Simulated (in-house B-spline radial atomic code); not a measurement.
Checks on a self-consistent run for the protactinium ion Pa⁺, [Rn] 5f1 7s2 7g1. Computed with a B-spline radial code for spherical atoms: Dirac-Hartree-Fock, average of configuration, Fermi nucleus of rms radius 5.69952 fm.

```
orbital        q       ε (Eh)      <1/r>        <r²>  small-component weight
  1s1/2        2  -4168.52276    120.093  0.00027017                 0.12408
  2s1/2        2   -782.75726    30.3011  0.00398507                  0.0292
  2p1/2        2   -753.51924    30.2152  0.00275915                0.029303
  2p3/2        4   -620.13537    22.4892  0.00392252                0.024902
  3s1/2        2   -200.45373    11.0506   0.0257267                0.010024
  3p1/2        2   -187.20793     10.946   0.0231888               0.0099659
  3p3/2        4   -156.24243     8.9143   0.0292934               0.0086902
  3d3/2        4   -135.29775    8.79687   0.0220828               0.0085448
  3d5/2        6   -129.02839    8.38109   0.0237123               0.0082194
  4s1/2        2    -52.90477    4.72012    0.119664               0.0035946
  4p1/2        2    -46.91610    4.60863    0.119746               0.0034947
  4p3/2        4    -38.78648    3.93368    0.146491               0.0030391
  4d3/2        4    -29.18638    3.74562    0.146679               0.0028193
  4d5/2        6    -27.67556    3.60066    0.155369               0.0026997
  5s1/2        2    -12.74285     2.0597     0.52582                0.001104
  5p1/2        2    -10.34534    1.95008    0.574255               0.0010162
  5p3/2        4     -8.45778    1.70804    0.699727              0.00086574
  4f5/2        6    -15.02888    3.31595    0.150965               0.0023367
  4f7/2        8    -14.64447    3.26158    0.155334               0.0022876
  5d3/2        4     -4.81409    1.48653    0.897198               0.0006819
  5d5/2        6     -4.52768     1.4328     0.95305              0.00064504
  6s1/2        2     -2.72476   0.880119     2.51815              0.00027394
  6p1/2        2     -1.92586   0.791594     3.07804              0.00022741
  6p3/2        4     -1.57020   0.691455     3.87226              0.00018098
  5f5/2  0.42857     -0.98689   0.944066     2.27088              0.00030075
  5f7/2  0.57143     -0.96169   0.925788     2.35924              0.00029049
  7s1/2        2     -0.63915   0.357772     13.7627               5.277e-05
  7g7/2  0.44444     -0.04095  0.0412758     1128.72              1.1119e-06
  7g9/2  0.55556     -0.04095  0.0412799     1128.64              1.1122e-06
```

Electron-electron repulsion V_ee = 9678.6280 hartree.

Task: What total energy follows from the eigenvalues?

Result: The eigenvalues count the repulsion twice, so E = Σqε - V_ee = -17595.014 - 9678.628 = -27273.642 hartree; the run printed -27273.642.

Task: Does the Dirac virial theorem hold?

Result: For a point nucleus E = -2c²Σq·w, with w the small-component weight. Here Σq·w = 0.72557 and c = 137.0360, so the ratio E/(-2c²Σq·w) is 1.000840; the finite nucleus accounts for the departure from 1.

Task: What diamagnetic shielding (Lamb formula) and susceptibility (Langevin formula) do the radii give?

Result: σ = (α²/3)Σq<1/r> = 770.461/(3·137.036²) = 13676 ppm, and χ = -0.79199×10⁻⁶·Σq<r²> = -954.1×10⁻⁶ cm³/mol with Σq<r²> = 1204.7 bohr². Both are non-relativistic formulas without the paramagnetism of open shells; for so heavy an element the full relativistic shielding is larger by tens of per cent and can be twice as large.

Time and hardware: the calculation behind this took 8.3 s on one thread (processor not recorded).
